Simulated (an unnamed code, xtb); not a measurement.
Ranking isomers of C3H4F4O

6 gas-phase structures of C3H4F4O, from a drawn sample of its isomers (lower ones may exist). Each was relaxed with GFN2-xTB; where two conformers were screened, the lower at r2SCAN-D4/def2-SVP is listed:

A. `FC[C@H](F)OC(F)F`, a singlet
B. `OCC(F)(F)C(F)F`, a singlet
C. `FCOCC(F)(F)F`, a singlet
D. `C[C@H](F)OC(F)(F)F`, a singlet
E. `O[C@H](CF)C(F)(F)F`, a singlet
F. `COC(F)(F)C(F)F`, a singlet

Problem. Estimate their order in r2SCAN-D4/def2-SVP energy at these geometries, lowest first.

Solution. Calculated order at r2SCAN-D4/def2-SVP: D (0.0), E (56.4), C (69.5), F (73.4), B (88.1), A (92.6) kJ/mol. Less than 1 kcal/mol parts C and F, so the order within that pair means little.

Energies above the lowest of each column, in kJ/mol; the last columns are at PBE0-D3(BJ)/def2-SVP geometries and were run for some of them only (a dash: not run or not comparable):

| structure | GFN2-xTB | HF/STO-3G | r2SCAN-D4/def2-SVP | PBE0-D3(BJ)/def2-SVP | CCSD(T)/def2-SVP + ΔMP2/def2-TZVPP |
| --- | --- | --- | --- | --- | --- |
| D | 0.0 | 0.0 | 0.0 | 0.0 | 0.0 |
| E | 74.5 | 89.8 | 56.4 | 54.4 | 38.8 |
| C | 66.9 | 65.8 | 69.5 | 67.5 | 55.5 |
| F | 73.2 | 77.6 | 73.4 | 76.3 | – |
| B | 106.5 | 121.8 | 88.1 | – | – |
| A | 62.2 | 83.5 | 92.6 | – | – |

Every level run on D puts it lowest or level with the lowest. Flexible structures stand in one conformer each, not always the lowest. Frequencies (GFN2-xTB) were run for C, D, E alone. The ΔMP2 step shifts differences by up to 13.9 kJ/mol, which makes them less sure. ΔMP2 is the change of the MP2 energy from the smaller to the larger basis.

Over these structures GFN2-xTB departs from r2SCAN-D4/def2-SVP by 11.8 kJ/mol on average once a common shift is removed. The r2SCAN-D4/def2-SVP energy: about 1.8 s on a shared host (unnamed code).

Hardware used for the timed runs behind this: 4 threads of Arm Neoverse V1. The machines were shared with other jobs. The unnamed code was a development build.
